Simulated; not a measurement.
Reactions of BrF$_{2}$HOZr, SMILES `[OH][Zr]([F])([F])[Br]`.

Calculated with an electronic-structure code (gas phase, PBE0-D4/def2-TZVP geometries, no zero-point term in ΔE). CCSD(T)/CBS adds triple-zeta CCSD(T) − MP2 to the extrapolated MP2 energy (def2 sets, frozen cores). This one scheme is used for every species. def2 core potentials past Kr. For Br, Se, Zr outer-core shells are correlated without core-valence functions, which leaves a few kJ/mol of doubt a bond. Scalar relativity is left out up to krypton. One conformer a species, not always the lowest.

| reaction | MP2/CBS(def2) (kcal/mol) |
| --- | --- |
| `[OH][Zr]([F])([F])[Br]` + H–F → `[OH][Zr]([F])([F])[F]` + HBr | -0.7 |
| `[OH][Zr]([F])([F])[Br]` + H₂O → `[OH][Zr]([OH])([F])[F]` + HBr | 9.4 |
| `[OH][Zr]([F])([F])[Br]` + H₂S → `[OH][Zr]([F])([F])[SH]` + HBr | 17.9 |
| `[OH][Zr]([F])([F])[Br]` + CH₄ → `[CH3][Zr]([OH])([F])[F]` + HBr | 52.0 |
| `[OH][Zr]([F])([F])[Br]` + NH₃ → `[NH2][Zr]([OH])([F])[F]` + HBr | 25.9 |
| `[OH][Zr]([F])([F])[Br]` + CH₃OH → `C[O][Zr]([F])([F])[Br]` + H₂O | -5.0 |
| `[OH][Zr]([F])([F])[Br]` + H₂Se → `[OH][Zr]([F])([F])[SeH]` + HBr | 14.8 |
| `[OH][Zr]([F])([F])[Br]` + HBr → `[F][Zr]([F])([Br])[Br]` + H₂O | -7.2 |
| `[OH][Zr]([F])([F])[Br]` + H–F → `[F][Zr]([F])([F])[Br]` + H₂O | -7.9 |

Give the CCSD(T)/CBS values in the same order. (Best estimate.)

Computed: -2.1, 8.6, 17.6, 50.3, 24.9, -4.4, 14.8, -6.1, -8.6 kcal/mol.

Largest T1 diagnostic: 0.017, for `[OH][Zr]([F])([F])[SH]`.

Wall-clock times of runs on species here (2 to 9 atoms): PBE0-D4/def2-TZVP relaxation (18 runs), 0.6 to 87 s each on 2 to 4 threads, plus one NVIDIA H100 GPU for 3 of the runs; PBE0-D4/def2-TZVP vibrational analysis (17 runs), 0.8 s to 3.4 min each on 2 to 4 threads, plus one NVIDIA H100 GPU for 2 of the runs. They ran on various AMD EPYC, Arm Neoverse and Intel Xeon processors (where recorded). Some hosts and some GPUs were shared with other jobs. The program was a development build.
